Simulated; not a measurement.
# Group exchange: C2H5CdF + SiH2(OH)(SiH3) → Cd(CH3)F + CH8OSi2

Species: C2H5CdF `C[CH2][Cd][F]`, singlet; SiH2(OH)(SiH3) (disilanol), singlet; Cd(CH3)F, singlet; CH8OSi2 `CO[SiH2][SiH3]`, singlet. The partners trade CH3 for H: C–CH3 and O–H bonds give way to C–H and O–CH3.

Shapes, held fixed at every level: PBE0-D4/def2-TZVP. Flexible molecules stand in one conformer, not always the lowest. Programs: an electronic-structure code. The zero-point and thermal change to 298 K, harmonic and unscaled (PBE0-D4/def2-TZVP), is -0.9 kJ/mol.

```csv
level,kind,ΔH(298 K) (kJ/mol),less CCSD(T)/def2-TZVPP,core time (sum over the molecules)
PBE-D4/def2-TZVPP,GGA,+34.9,+1.7,24 s
B3LYP-D4/def2-TZVPP,global hybrid,+28.4,-4.8,42 s
BHLYP-D4/def2-TZVPP,global hybrid,+26.3,-6.9,28 s
r2SCAN0-D4/def2-TZVPP,global hybrid,+33.0,-0.2,42 s
MP2/def2-TZVPP,perturbation theory,+38.4,+5.2,–
CCSD(T)/def2-SVP,coupled cluster or CI,+28.0,-5.2,42 s
CCSD/def2-TZVPP,coupled cluster or CI,+31.9,-1.3,–
CCSD(T)/def2-TZVPP,coupled cluster or CI,+33.2,0.0,14 min
```

The highest level, CCSD(T)/def2-TZVPP, gives ΔH(298 K) = +33.2 kJ/mol; the levels span +26.3 to +38.4. The column of differences is taken from that level and isn't an error. No measured value is set beside it here. For atoms past krypton def2 sets carry core potentials with scalar relativity. Correlated rows may include outer-core shells of Cd, which these sets cover unevenly. Core time is wall time times threads, on shared x86 and Arm servers, and rough.

Cost: 28 timed runs behind this (inputs of 6 to 12 atoms) took 1.1 s to 2.9 min of wall time each (median 3.8 s), on 2 to 4 threads of AMD EPYC 7R13 or AMD EPYC 9R45 (where recorded), plus one NVIDIA H100 GPU for one of the runs. Some hosts and some GPUs were shared, so the times are rough. The program was a development build.
